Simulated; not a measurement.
Calculated with an electronic-structure code (gas phase, PBE0-D4/def2-TZVP geometries, no zero-point term in ΔE). CCSD(T)/CBS is the MP2 limit (def2-TZVPP, def2-QZVPP) plus CCSD(T) − MP2 in def2-TZVPP, frozen cores. DFT in def2-TZVPP. B3LYP here is the variant with VWN-RPA as its local correlation; programs differ in this. One conformer a species, not always the lowest.

`O[SiH2]B(O)F` + `FC[SiH2]O[SiH3]` → `OB(F)CF` + `O[SiH2][SiH2]O[SiH3]`  (redistribution)

`O[SiH2]B(O)F`:

Cartesian coordinates in Å:
```
O -1.786 -1.166 0.304
Si -0.929 0.240 0.453
B 0.908 0.066 -0.405
O 1.680 1.144 -0.645
F 1.381 -1.148 -0.725
H -1.295 -1.985 0.376
H -1.739 1.296 -0.203
H -0.753 0.623 1.885
H 2.534 0.929 -1.040
```

`FC[SiH2]O[SiH3]`:

Z-matrix (Å, degrees):
```
C
Si 1 1.887
F 1 1.395 2 109.3
H 1 1.096 2 111.7 3 119.4
H 1 1.096 2 111.7 3 -119.8
O 2 1.631 1 109.8 3 -59.2
H 2 1.486 1 109.1 3 61.6
H 2 1.485 1 108.5 3 -178.1
Si 6 1.640 2 144.0 1 56.9
H 9 1.486 6 110.3 2 41.4
H 9 1.483 6 107.8 2 161.1
H 9 1.485 6 110.0 2 -79.5
```

`OB(F)CF`:

Z-matrix (Å, degrees):
```
C
F 1 1.396
B 1 1.578 2 109.9
H 1 1.095 2 108.1 3 122.2
H 1 1.095 2 108.1 3 -122.2
F 3 1.327 1 119.1 2 179.9
O 3 1.343 1 122.4 2 -0.1
H 7 0.963 3 111.4 1 0.0
```

`O[SiH2][SiH2]O[SiH3]`:

Z-matrix (Å, degrees):
```
Si
Si 1 2.355
O 1 1.655 2 111.1
H 1 1.493 2 109.4 3 123.0
H 1 1.485 2 110.7 3 -117.5
O 2 1.650 1 109.6 3 -52.5
H 2 1.488 1 111.5 3 -171.6
H 2 1.490 1 111.0 3 67.8
H 3 0.959 1 116.9 2 63.1
Si 6 1.630 2 143.9 1 41.1
H 10 1.485 6 110.9 2 76.8
H 10 1.494 6 109.8 2 -42.8
H 10 1.481 6 109.0 2 -161.8
```

Q: Is it downhill or uphill in electronic energy at CCSD(T)/CBS, and by how much? (Estimate.)

A: the program gave: Downhill: ΔE = -31.7 kJ/mol.

Q: What do these levels give: PBE-D4, B3LYP-D4, ωB97M-V, PBE, PBE0, B3LYP, HF/def2-TZVPP, MP2/def2-TZVPP, SCS-MP2/def2-TZVPP, MP2/def2-QZVPP, SCS-MP2/def2-QZVPP, CCSD/CBS(def2)? (Estimate.)

A: Computed: PBE-D4 -37.2, B3LYP-D4 -33.5, ωB97M-V -29.7, PBE -34.9, PBE0 -36.1, B3LYP -29.8, HF/def2-TZVPP -28.3, MP2/def2-TZVPP -29.8, SCS-MP2/def2-TZVPP -27.7, MP2/def2-QZVPP -30.0, SCS-MP2/def2-QZVPP -28.0, CCSD/CBS(def2) -31.3 kJ/mol.

Largest T1 diagnostic among the species: 0.013.

The D4 term adds −3.7 kJ/mol with B3LYP and −2.2 kJ/mol with PBE0; it sums over pairs of atoms, weighted by their polarisabilities, and B3LYP, whose exchange is more repulsive, gets the larger term.

Wall times of runs on species here (8 to 13 atoms): PBE-D4/def2-TZVPP single point (4 runs), 1.4 to 3.8 s each; B3LYP-D4/def2-TZVPP single point (4 runs), 1.6 to 8 s each; B97M-V/def2-TZVPP single point (3 runs), 2.9 to 14 s each; MP2/def2-QZVPP single point (4 runs), 7.5 to 45 s each; PBE0-D4/def2-TZVP relaxation (4 runs), 14 s to 3.7 min each; CCSD(T)/def2-TZVPP single point (4 runs), 37 s to 6 min each. They ran on 2 to 4 threads of various AMD EPYC and Arm Neoverse processors. The hosts were shared, so the times are rough. The program was a development build.
